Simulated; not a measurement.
Basis-set extrapolation for CH6BClOSi (`CB(Cl)O[SiH3]`) (PBE0-D4/def2-TZVP geometry, frozen core). Multiplicity 1, RHF reference.

|  | def2-TZVPP | def2-QZVPP |
| --- | --- | --- |
| HF | -889.578266 | -889.607099 |
| MP2 correlation | -0.820792 | -0.886290 |
| CCSD(T) correlation | -0.908051 | not run |

Energies in hartree. Use E(X) = E(∞) + A·exp(−7.88·√X) for Hartree–Fock and E(X) = E(∞) + B·X^(−2.97) for correlation, with X = 3 and 4, and add CCSD(T) minus MP2 of the smaller set to the MP2 limit.

Question: What is the CCSD(T) energy at the basis-set limit?

Answer: HF limit: -889.607099 + (-0.028833) × 0.13774 = -889.61107. MP2 limit: -0.886290 + (-0.065498) × 0.74074 = -0.93481. Higher-order term: -0.908051 − (-0.820792) = -0.08726. Total: -890.63314 hartree, 385.5 kJ/mol below CCSD(T)/def2-TZVPP.

Wall-clock times of runs on this molecule (11 atoms): PBE0-D4/def2-TZVPP single point, 3.8 s; CCSD(T)/def2-TZVPP single point, 2.9 min. They ran on 4 threads (processor not recorded). The program was a development build.
